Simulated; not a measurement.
`C[BH][GeH2][F]` + `BNC` → `BN(C)BC` + `[F][GeH3]`  (cleavage of the B–Ge bond)

Isolated molecules relaxed with PBE0-D4/def2-TZVP; ΔE leaves out vibrations. CBS: MP2 limit from def2 TZ/QZ plus the TZ coupled-cluster correction, frozen cores. Functionals use def2-TZVPP. B3LYP here is the variant with VWN-RPA as its local correlation; programs differ in this. For Ge outer-core shells are correlated without core-valence functions, which leaves a few kJ/mol of doubt a bond. Scalar relativity is left out up to krypton. Each species was taken in one conformer, which may not be the lowest.

```csv
level,ΔE (kJ/mol)
PBE-D4,-90.6
B3LYP-D4,-100.1
PBE,-87.4
PBE0,-93.3
CCSD/def2-TZVPP,-103.5
CCSD(T)/def2-TZVPP,-104.5
HF/CBS(def2),-109.6
MP2/CBS(def2),-108.3
```

Question: What does CCSD(T)/CBS give? (An estimate is asked.)

Answer: the program gave: -101.9 kJ/mol. The listed levels differ from it by 11.3, 1.8, 14.5, 8.6, -1.6, -2.6, -7.7, -6.4 kJ/mol.

Largest T1 diagnostic among the species: 0.012.

The D4 term adds −4.9 kJ/mol with B3LYP and −2.7 kJ/mol with PBE0; it sums over pairs of atoms, weighted by their polarisabilities, and B3LYP, whose exchange is more repulsive, gets the larger term. From PBE to PBE0 (25 % exact exchange), in def2-TZVPP and without D4, ΔE moves by −5.9 kJ/mol.

CCSD(T)/CBS has its own doubt, a few kJ/mol and more with outer-core shells, so smaller differences from it don't rank the levels.

Wall-clock times of runs on species here (5 to 14 atoms): PBE-D4/def2-TZVPP single point (4 runs), 0.9 to 3 s each; B3LYP-D4/def2-TZVPP single point (4 runs), 1.1 to 4.9 s each; PBE0-D4/def2-TZVP relaxation (4 runs), 4.7 to 26 s each; CCSD(T)/def2-TZVPP single point (4 runs), 10 s to 3.3 min each. They ran on 2 to 4 threads of Arm Neoverse V1 or Arm Neoverse V2 (where recorded). Some hosts were shared, so the times are rough. The program was a development build.
